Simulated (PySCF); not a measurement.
Species: C6H6F3O (doublet state).
Atom-mapped SMILES: `[CH3:1][CH:2][O:3]/[CH:4]=[CH:5]\[C:6]([F:7])=[C:8]([F:9])[F:10]` (hydrogens: H11, H12, H13 on C1; H14 on C2; H15 on C4; H16 on C5)

Geometry (GFN2-xTB, Å), atoms numbered from 1 in this order:
```xyz
16
C6H6F3O angstrom
C     -3.024    0.743   -0.126
C     -2.114   -0.371    0.212
O     -0.816   -0.164    0.121
C      0.091   -1.089    0.399
C      1.433   -0.856    0.300
C      2.032    0.370   -0.102
F      1.231    1.411   -0.420
C      3.360    0.580   -0.193
F      4.266   -0.359    0.090
F      3.948    1.713   -0.565
H     -3.656    1.006    0.725
H     -2.437    1.610   -0.415
H     -3.689    0.470   -0.949
H     -2.478   -1.339    0.527
H     -0.269   -2.062    0.716
H      2.113   -1.654    0.542
```

The hyperfine couplings belong to this conformer and change with its torsions.

Theory: UKS B3LYP, pcH-1 on C F H O, non-relativistic, mean-field spin-orbit, GIAO in PySCF 2.14.0. The structure is a single GFN2-xTB conformer in the gas phase; no vibrational or solvent corrections. The geometry wasn't refined by DFT: couplings that depend on bond lengths, twists or pyramidal angles can differ widely from those at the functional's own minimum. No stability test was run, so a lower SCF solution isn't excluded.

Question: Give the principal g shifts and their parts.

Answer: 
```csv
Δg (ppm),1,2,3
relativistic mass correction,-183,-183,-183
gauge correction,-4,45,34
orbital Zeeman/spin–orbit,-58,822,1533
total,-245,683,1385
```

So g = 2.00207, 2.00300, 2.00370 and g_iso = 2.00293; the tensor is rhombic: the two nearest values differ by 43 % of g3 − g1. Axes: g3 points within 8° of the C1–C2 bond.

Question: What effective moment and Curie constant follow for a powder?

Answer: With the mean of g² = 4.0117 and S(S+1) = 0.75: μ_eff = √(⟨g²⟩S(S+1)) = 1.735 μB and χT = 0.12505·⟨g²⟩·S(S+1) = 0.376 cm³ K/mol (cgs; spin-Hamiltonian part alone).

Question: How much does each term add to the isotropic shift?

Answer: The orbital-Zeeman/spin–orbit term 766, the mass correction -183 and the gauge correction 25 ppm, for a total of 608 ppm. The orbital-Zeeman/spin–orbit term is the largest in size. The mass correction is the same along every axis, so the anisotropy comes from the other two: their spans along these axes are 49 (gauge) and 1591 ppm (orbital Zeeman/spin–orbit).

Question: In a frozen sample, at which fields do the three g values resonate at 9.5, 34, 94 and 263 GHz (hyperfine left aside), and which band first spreads them over more than twice a line width of 1.0 mT?

Answer: 
| band | GHz | B(g3) mT | B(g2) mT | B(g1) mT | spread mT |
| --- | --- | --- | --- | --- | --- |
| X | 9.5 | 338.75 | 338.87 | 339.03 | 0.28 |
| Q | 34.0 | 1212.37 | 1212.79 | 1213.35 | 0.99 |
| W | 94.0 | 3351.84 | 3353.01 | 3354.56 | 2.73 |
| J | 263.0 | 9378.01 | 9381.29 | 9385.64 | 7.63 |

The spread grows in proportion to the frequency. W band is the first where it exceeds 2.0 mT.

The Mulliken spin populations are largest on C2 (+0.88), C5 (+0.15), C8 (+0.10) and C4 (-0.09). The angles at C2 add up to 360.0°, so it is planar; its axial dipolar tensor and the negative coupling of its proton fit spin in a p orbital normal to that plane.

The HOMO–LUMO gaps are 3.55 eV among the α and 4.60 eV among the β orbitals.

On an INTEL XEON PLATINUM 8581C at 2.10 GHz with one thread (shared host), this took 84 s (with the writing of density and orbital grids) and 1.1 GiB of memory at its peak.

Hardware: one thread of Intel Xeon Platinum 8581C. The machine was shared with other jobs.
